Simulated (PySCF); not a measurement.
A PySCF script (with the pyscf-properties extension) for the NMR shieldings of `C#[N+][B@H-](Br)N(C)C`, C3H8BBrN2, on a GFN2-xTB geometry:

```python
import basis_set_exchange as bse
import numpy as np
from pyscf import gto, dft
from pyscf.prop import nmr

atoms = """
C     2.138034   -0.353799    0.016767
N     1.701769    0.719517   -0.054685
B     0.355913    1.473489    0.285600
Br    0.609473    1.968213    2.180722
N    -0.657374    0.417520    0.088500
C    -1.206795    0.236222   -1.235569
C    -0.520110   -0.792158    0.818130
H     2.755343   -1.208285    0.014121
H     0.259738    2.412200   -0.421564
H    -2.189784   -0.233872   -1.164842
H    -0.565049   -0.396142   -1.865049
H    -1.315288    1.204631   -1.717042
H    -0.495162   -0.594823    1.890012
H    -1.328795   -1.484989    0.591628
H     0.453676   -1.302182    0.551356
"""
names = dict.fromkeys(["C", "N", "B", "Br", "H"], "pcSseg-1")
basis = {el: gto.basis.parse(bse.get_basis(n, elements=[el], fmt="nwchem")) for el, n in names.items()}
mol = gto.M(atom=atoms, basis=basis, charge=0, verbose=0)
mf = dft.RKS(mol, xc="PBE0")
mf.grids.level = 2
mf.grids.alignment = dft.numint.BLKSIZE   # the property module wants whole blocks of grid points
mf.conv_tol = 1e-9
mf.kernel()

calc = nmr.RKS(mf)   # GIAO
C = mf.mo_coeff
Co = C[:, mf.mo_occ > 0]
resp = mf.gen_response(singlet=True, hermi=2)
def vind(x):   # induced exchange potential for any number of trial vectors
    d = np.einsum("pi,xij,qj->xpq", C, 2 * x.reshape(-1, C.shape[1], Co.shape[1]), Co, optimize=True)
    return np.einsum("xpq,pi,qj->xij", resp(d - d.transpose(0, 2, 1)), C, Co, optimize=True).ravel()
mo1, _ = nmr.rhf.solve_mo1(calc, with_cphf=vind)
sigma = calc.kernel(mo1)
for i, s in enumerate(sigma):   # ppm
    print("%2d %-2s %9.2f" % (i, mol.atom_pure_symbol(i), np.trace(s) / 3))
```

Task: What are the results?

Result: 
```
 0 C      54.33
 1 N      32.16
 2 B     100.68
 3 Br   2483.43
 4 N     205.33
 5 C     142.49
 6 C     138.79
 7 H      24.60
 8 H      27.57
 9 H      29.19
10 H      30.31
11 H      28.96
12 H      28.58
13 H      28.93
14 H      31.32
```

These numbers come from an equivalent density-fitted implementation of the same equations, which agrees with the script to about 0.01 ppm for H and up to a few tenths of a ppm for heavy atoms, so last digits may differ.

Relativistic effects, spin–orbit coupling among them, are left out; they matter for Br and for the light atoms bonded to it.

Size and cost of the density-fitted run: 183 basis functions, 71 s wall time on 1 thread of an Arm Neoverse N1, shared host; peak memory 0.97 GiB.
